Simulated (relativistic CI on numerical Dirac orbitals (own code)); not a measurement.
**Slater and spin-orbit integrals, Md XIX**

These numbers are calculated, not measured: Dirac-Coulomb-Breit CI, separate exchange-only KLI orbitals for each configuration, model QED, unscaled Slater integrals (own radial code, finite nucleus).

Slater integrals F^k, G^k are unscaled and averaged over j, outside the closed core [Xe] 4f14 5d10; ζ comes from projecting the Hamiltonian with its Breit term on Σ l·s of the shell.

- 5f³6s²: F^2(5f,5f) = 128790, F^4(5f,5f) = 87160, F^6(5f,5f) = 65300, ζ(5f) = 7365.1 cm⁻¹; <r>(5f) = 0.7986, <r^2>(5f) = 0.7259 (bohr units).
- 5f²6s²6p: F^2(5f,5f) = 129630, F^4(5f,5f) = 87765, F^6(5f,5f) = 65777, ζ(5f) = 7634.2, F^2(5f,6p) = 85804, G^2(5f,6p) = 40029, G^4(5f,6p) = 33364, ζ(6p) = 183470 cm⁻¹; <r>(5f) = 0.7931, <r^2>(5f) = 0.7159, <r>(6p) = 1.148, <r^2>(6p) = 1.465 (bohr units).
- 5f⁵: F^2(5f,5f) = 127870, F^4(5f,5f) = 86519, F^6(5f,5f) = 64801, ζ(5f) = 7105.9 cm⁻¹; <r>(5f) = 0.8052, <r^2>(5f) = 0.7376 (bohr units).

In this model ζ of a weakly bound d, f or g electron outside closed shells comes out too small, for d by up to a factor of two or three and at times with the wrong sign; that of an outer p electron is too small as well.

Averages of the first 10 configurations, taken without configuration mixing, which lowers the lowest level and can move excited configurations by several eV; other configurations of the list can lie among them:

| Configuration | Parity | States | Average energy above the lowest level (eV) |
| --- | --- | --- | --- |
| 5f³6s² | odd | 364 | 9.1 |
| 5f²6s²6p | odd | 546 | 35.8 |
| 5f⁵ | odd | 2002 | 64.0 |
| 5f⁴6s | even | 2002 | 35.5 |
| 5f³6s6p | even | 4368 | 62.1 |
| 5f²6s6p² | even | 2730 | 90.9 |
| 5f²6s²5g | even | 1638 | 147.1 |
| 5f6s²6p6d | even | 840 | 131.3 |
| 5f²6s²6d | even | 910 | 102.0 |
| 5f6s²6p7s | even | 168 | 172.2 |

The calculation behind this took 1.6 s (wall time) on one thread of Intel Xeon 6975P-C (Granite Rapids). The host was shared with other jobs.
